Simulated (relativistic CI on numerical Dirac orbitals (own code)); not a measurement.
Forbidden lines of Th39+

Calculated at this level of theory: Dirac-Coulomb-Breit CI, separate exchange-only KLI orbitals for each configuration, a model potential for QED, unscaled Slater integrals (own radial code, finite nucleus).

Configuration list (outside the closed core [Ar] 3d10): 4s2 4p6 4d10 4f5, 4s2 4p6 4d9 4f6, 4s2 4p6 4d10 4f4 5s, 4s2 4p5 4d10 4f6, 4s2 4p6 4d10 4f4 5p, 4s2 4p6 4d10 4f3 5s2, 4s2 4p6 4d10 4f3 5s 5p, 4s2 4p6 4d10 4f4 5d, 4s 4p6 4d10 4f6, 4s2 4p6 4d10 4f3 5p2, 4s2 4p6 4d10 4f3 5s 5d, 4p6 4d10 4f7, 4s2 4p6 4d10 4f4 6p. Levels of other configurations are missing.

```csv
λ vac (nm),Lower,Upper,Type,A (s⁻¹),gf,Branching (%)
71.406,4s2 4p6 4d10 4f5 6H°_5/2 [3],4s2 4p6 4d10 4f5 2D°_5/2 [29],M1,7.95e+03,3.65e-06,40.2
81.460,4s2 4p6 4d10 4f5 6H°_5/2 [3],4s2 4p6 4d10 4f5 4G°_7/2 [24],M1,6.23e+03,4.95e-06,29.9
86.382,4s2 4p6 4d10 4f5 6H°_5/2 [3],4s2 4p6 4d10 4f5 4H°_7/2 [23],M1,9.18e+03,8.21e-06,48.5
94.559,4s2 4p6 4d10 4f5 6H°_7/2 [2],4s2 4p6 4d10 4f5 6H°_5/2 [15],M1,7.82e+03,6.29e-06,23.8
95.746,4s2 4p6 4d10 4f5 6H°_7/2 [2],4s2 4p6 4d10 4f5 4I°_9/2 [14],M1,2.47e+04,3.39e-05,85.4
96.201,4s2 4p6 4d10 4f5 6F°_3/2 [4],4s2 4p6 4d10 4f5 2P°_1/2 [21],M1,2.01e+04,5.57e-06,83.4
99.609,4s2 4p6 4d10 4f5 6H°_9/2 [6],4s2 4p6 4d10 4f5 4G°_7/2 [24],M1,9.79e+03,1.17e-05,47.1
107.28,4s2 4p6 4d10 4f5 6H°_5/2 [3],4s2 4p6 4d10 4f5 6H°_5/2 [15],M1,2.15e+04,2.22e-05,65.3
108.53,4s2 4p6 4d10 4f5 6F°_7/2 [9],4s2 4p6 4d10 4f5 4G°_9/2 [27],M1,5.87e+03,1.04e-05,63.6
110.81,4s2 4p6 4d10 4f5 4I°_13/2 [10],4s2 4p6 4d10 4f5 4L°_15/2 [26],M1,6.45e+03,1.90e-05,91.9
118.79,4s2 4p6 4d10 4f5 2L°_15/2 [7],4s2 4p6 4d10 4f5 4M°_17/2 [22],M1,1.06e+04,4.02e-05,99.5
120.56,4s2 4p6 4d10 4f5 6F°_1/2 [5],4s2 4p6 4d10 4f5 4F°_3/2 [17],M1,1.42e+04,1.24e-05,62.3
127.90,4s2 4p6 4d10 4f5 6H°_9/2 [6],4s2 4p6 4d10 4f5 4K°_11/2 [18],M1,8.98e+03,2.64e-05,62.2
129.40,4s2 4p6 4d10 4f5 4G°_5/2 [1],4s2 4p6 4d10 4f5 6H°_5/2 [3],M1,1.19e+04,1.79e-05,99.8
136.01,4s2 4p6 4d10 4f5 6F°_3/2 [4],4s2 4p6 4d10 4f5 6F°_5/2 [12],M1,6.95e+03,1.16e-05,45.5
149.09,4s2 4p6 4d10 4f5 2L°_15/2 [7],4s2 4p6 4d10 4f5 4M°_15/2 [16],M1,1.02e+04,5.44e-05,88.5
152.42,4s2 4p6 4d10 4f5 6H°_11/2 [8],4s2 4p6 4d10 4f5 6H°_13/2 [19],M1,4.21e+03,2.05e-05,39.2
154.47,4s2 4p6 4d10 4f5 4G°_5/2 [1],4s2 4p6 4d10 4f5 6H°_7/2 [2],M1,1.29e+04,3.69e-05,100.0
157.95,4s2 4p6 4d10 4f5 6H°_11/2 [8],4s2 4p6 4d10 4f5 4K°_11/2 [18],M1,5.42e+03,2.43e-05,37.5
168.11,4s2 4p6 4d10 4f5 4I°_13/2 [10],4s2 4p6 4d10 4f5 6H°_13/2 [19],M1,6.47e+03,3.84e-05,60.3
```

Terms are leading LS components. Brackets give the number of a level in order of energy, since labels repeat. The list gives strong lines, with weight on those to low levels, among the lowest 400 of 9793 levels, so that lines to higher ones, which can be the strongest, are missing. Levels whose partners in the same complex of configurations lie outside the list can be far off, and so can their lines. Rates are taken at the computed energies, electric ones in the length gauge.

At this charge energies of transitions that change n are usually good to better than 1 %, and those within a shell (Δn = 0) to a few per cent. Terms inside the open d or f shell come out 10 to 20 % too wide with unscaled integrals.

LS names give the leading component of a level, which can be under half, so a name can repeat, a term be missing and a line seem to break the LS rules.

Cost: the calculation behind this took 8.2 s of wall time on one thread (processor not recorded).
